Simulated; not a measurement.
He+, configuration 1s1.

Method: non-relativistic Kohn-Sham, HCTH/407, spin-polarised, spherical densities, point nucleus; open shells are filled with parallel spins first; computed with a radial shooting solver on a logarithmic mesh with Libxc functionals.

Energy parts (eV):
part                    energy
total                  -54.596
kinetic                 54.121
electron-nucleus      -108.535
Hartree                 16.914
exchange-correlation   -17.096

Orbitals (lengths in bohr, moments of r in powers of bohr; r(90%) holds 90 % of the orbital's charge):
| orbital | occ. | eigenvalue (eV) | <r> | r(90%) | <r^2> |
|---|---|---|---|---|---|
| 1s up | 1 | -42.2822 | 0.7565 | 1.35 | 0.7694 |

The highest occupied level is 1s up at -42.282 eV. Summed over all electrons, <r^2> = 0.7694 bohr^2, which gives a Langevin (diamagnetic) susceptibility term of -0.609 x 10^-6 cm^3/mol. For comparison, the ionisation energy in NIST's Atomic Spectra Database is 54.418 eV (theoretical). In exact Kohn-Sham theory the highest level is minus the ionisation energy, but local and semilocal functionals leave it too shallow, through self-interaction and a potential that decays too fast; potentials with the right tail come closer. Spin moment in Bohr magnetons: 1. Virial ratio -V/T = 2.00879. The electron density at the nucleus is 2.544 e/bohr^3. The spin density at the nucleus is 2.544 e/bohr^3 (1s 2.544), a Fermi contact field of 133 T. The density falls to 0.001 e/bohr^3 at r = 1.98 bohr.

Run time: the run behind this needed 0.06 s on one thread (processor not recorded).
